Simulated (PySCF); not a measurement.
**Two-component Hartree-Fock for Po⁻ (polonium, charge -1)**

Start: [Xe] 4f14 5d10 6s2 6p5; 6p1/2 filled at m_j = -1/2, +1/2; 6p3/2 filled at m_j = -1/2, +1/2, +3/2. Calculated with PySCF 2.14 in x2c-TZVPall-2c with one added diffuse shell each of s, p, d, f type (12s12p10d4f, 126 functions): generalised Hartree-Fock with the X2C-1e Hamiltonian and a Gaussian nucleus; one run each with spin-orbit coupling (SO) switched off, then screened by Boettger's factors.

| spinor shell | electrons | ε, spin-free (eV) | ε, screened SO (eV) | weight of nominal j (screened SO) | rms radius, screened SO (bohr) |
| --- | --- | --- | --- | --- | --- |
| 1s1/2 | 2 | -93637.8 | -93592.6 | 1.000 | 0.0175 |
| 2s1/2 | 2 | -17057.9 | -17043.4 | 1.000 | 0.0706 |
| 2p1/2 | 2 | -14573.8 | -16357.4 | 1.000 | 0.0596 |
| 2p3/2 | 4 | -14573.8 | -13896.6 | 1.000 | 0.0681 |
| 3s1/2 | 2 | -4210.2 | -4205.2 | 1.000 | 0.180 |
| 3p1/2 | 2 | -3492.7 | -3896.0 | 1.000 | 0.172 |
| 3p3/2 | 4 | -3492.7 | -3335.7 | 1.000 | 0.189 |
| 3d3/2 | 4 | -2767.9 | -2836.2 | 1.000 | 0.165 |
| 3d5/2 | 6 | -2767.9 | -2718.3 | 1.000 | 0.170 |
| 4s1/2 | 2 | -1014.7 | -1012.9 | 1.000 | 0.393 |
| 4p1/2 | 2 | -775.73 | -876.74 | 1.000 | 0.396 |
| 4d3/2 | 4 | -499.15 | -514.47 | 1.000 | 0.437 |
| 4d5/2 | 6 | -499.15 | -487.44 | 1.000 | 0.448 |
| 4f5/2 | 6 | -194.43 | -196.88 | 1.000 | 0.465 |
| 4f7/2 | 8 | -194.43 | -190.92 | 1.000 | 0.467 |
| 5s1/2 | 2 | -190.22 | -189.65 | 1.000 | 0.866 |
| 5p1/2 | 2 | -119.65 | -139.44 | 1.000 | 0.924 |
| 5p3/2 | 4 | -119.65 | -111.50 | 1.000 | 1.01 |
| 5d3/2 | 4 | -35.793 | -37.788 | 1.000 | 1.24 |
| 5d5/2 | 6 | -35.793 | -33.897 | 1.000 | 1.28 |
| 6s1/2 | 2 | -15.523 | -15.430 | 1.000 | 2.32 |
| 6p1/2 | 2 | -2.372 | -4.310 | 0.984 | 2.93 |
| 6p3/2 | 3 | -2.372 | -1.551 | 0.989 | 3.68 |

(1) Where does 4p3/2 lie, and what is the 4p spin-orbit splitting (screened SO)?

```csv
quantity,spin-free,screened SO
E (hartree),-22175.01258,-22219.74184
M_J,3/2,3/2
⟨J²⟩,3.776,3.775
⟨L²⟩,2.015,2.338
⟨S²⟩,0.761,1.089
```

Each row is a mean over spinors that exchange with the open shell spreads, by up to 1.658 eV (6s1/2).

Breit and QED terms are absent; they matter most for the inner s and p1/2 levels.

Densities and radii are taken from the X2C orbitals without a picture-change correction, which distorts them close to the nucleus.

Without spin-orbit coupling the j labels of p, d and f shells carry no meaning; the spin-free column gives the mean over the occupied spinors of each nl shell.

## Answers

(1) At -735.78 eV, 140.97 eV above 4p1/2.

Of two timed runs behind this, the shorter needed 14 s of wall time and the longer 15 s, on one thread of Arm Neoverse V1. The hosts were shared with other jobs. Work shared with other runs, such as the integrals, isn't counted.
